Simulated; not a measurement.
A set of 12 reactions (ligand exchange), with CCSD(T)/CBS values in kJ/mol:

```json
{"reaction": "`CC[SiH2]CS` + H₂S → `CC[SiH2]S` + CH₃SH", "ΔE": "-61.7"}
{"reaction": "`O[SiH](I)[SiH2]F` + `BC(=C)S` → `BC(=C)S[SiH2]F` + `O[SiH2]I`", "ΔE": "-72.2"}
{"reaction": "`OCC[SiH2]O` + `BN` → `BN[SiH2]O` + `CCO`", "ΔE": "-50.8"}
{"reaction": "`[Br][GaH][Br]` + H–F → `[F][GaH][Br]` + HBr", "ΔE": "46.9"}
{"reaction": "`N#[C][In]([F])[F]` + H–F → `[F][In]([F])[F]` + `C#N`", "ΔE": "-10.9"}
{"reaction": "`[SH][Hf]([Cl])([Cl])[Cl]` + `CC[SeH]` → `CC[Se][Hf]([Cl])([Cl])[Cl]` + H₂S", "ΔE": "-14.8"}
{"reaction": "`CB[CH2][SbH2]` + H–F → `CBF` + `[CH3][SbH2]`", "ΔE": "-105.6"}
{"reaction": "`[AlH2][B]([SiH3])O[SiH3]` + `CBN` → `CB[NH][AlH2]` + `[SiH3]BO[SiH3]`", "ΔE": "-112.0"}
{"reaction": "`O[SiH](F)[SiH](Cl)Cl` + `O[SiH2]O` → `O[SiH2]O[SiH](Cl)Cl` + `O[SiH2]F`", "ΔE": "-142.7"}
{"reaction": "`OB(O)[O][GeH3]` + `C[SiH2][TeH]` → `C[SiH2][Te]B(O)O` + `[OH][GeH3]`", "ΔE": "91.7"}
{"reaction": "`[NH]=[W](=[NH])([F])[Cl]` + CH₃OH → `C[O][W](=[NH])(=[NH])[Cl]` + H–F", "ΔE": "7.5"}
{"reaction": "`O[Si](F)([SiH3])S` + `[SiH3][NH][AlH][Cl]` → `[SiH3][N]([SiH3])[AlH][Cl]` + `O[SiH](F)S`", "ΔE": "-62.4"}
```

Gas-phase electronic energies from the program, PBE0-D4/def2-TZVP geometries. CCSD(T)/CBS adds triple-zeta CCSD(T) − MP2 to the extrapolated MP2 energy (def2 sets, frozen cores). This one scheme is used for every species. Functionals use def2-TZVPP. B3LYP here is the variant with VWN-RPA as its local correlation; programs differ in this. Elements past krypton have def2 core potentials. For Br, Ga, Ge, Hf, I, In, Sb, Se, Te, W outer-core shells are correlated without core-valence functions, which leaves a few kJ/mol of doubt a bond. Scalar relativity is left out up to krypton. One conformer a species, not always the lowest. Close contacts that the SMILES don't draw, and that count in the energies: H···Hf 2.67 Å in `CC[Se][Hf]([Cl])([Cl])[Cl]`; H···Al 1.95 Å in `CB[NH][AlH2]`.

(1) Give the mean, mean absolute and largest difference (level minus CCSD(T)/CBS, kJ/mol) for: r2SCAN-D4, PBE0-D4, ωB97X-V, ωB97M-V, PBE, PBE0, B3LYP, HF/def2-TZVPP, MP2/def2-TZVPP, CCSD/def2-TZVPP, HF/def2-QZVPP, MP2/def2-QZVPP, MP2/CBS(def2), CCSD/CBS(def2). (Estimate.)

The largest T1 diagnostic in the set is 0.020, for `[NH]=[W](=[NH])([F])[Cl]` (customary mark 0.02).

CCSD(T)/CBS is a level of theory with its own doubt, and the functionals carry their triple-zeta basis error, so these figures describe this set and don't rank the functionals.

Answers

(1) Computed: 
```tsv
level	mean	mean absolute	largest
r2SCAN-D4	0.7	6.5	12.1
PBE0-D4	5.6	6.8	19.4
ωB97X-V	0.9	6.9	-16.5
ωB97M-V	0.0	4.9	-12.6
PBE	6.7	13.7	32.0
PBE0	5.3	9.0	20.0
B3LYP	0.5	11.5	-27.8
HF/def2-TZVPP	-4.9	16.7	-45.2
MP2/def2-TZVPP	-3.8	5.6	-9.1
CCSD/def2-TZVPP	-0.2	4.3	-11.0
HF/def2-QZVPP	-6.0	17.9	-45.3
MP2/def2-QZVPP	-4.2	5.8	-9.5
MP2/CBS(def2)	-3.8	6.1	-10.4
CCSD/CBS(def2)	-0.2	2.4	-5.5
```

Wall-clock times of runs on species here (2 to 15 atoms): PBE0-D4/def2-TZVPP single point (44 runs), 0.15 to 14 s each on 2 to 4 threads, plus one NVIDIA H100 GPU for 6 of the runs; wB97X-V/def2-TZVPP single point (44 runs), 0.4 to 17 s each on 2 to 4 threads, plus one NVIDIA H100 GPU for 6 of the runs; MP2/def2-QZVPP single point (35 runs), 4.2 to 36 s each on 2 to 4 threads, plus one NVIDIA H100 GPU for 6 of the runs; PBE0-D4/def2-TZVP vibrational analysis (34 runs), 1.2 s to 3.7 min each on 2 to 4 threads, plus one NVIDIA H100 GPU for 2 of the runs. They ran on various AMD EPYC, Arm Neoverse and Intel Xeon processors (where recorded). Some hosts and some GPUs were shared, so the times are rough. The program was a development build.
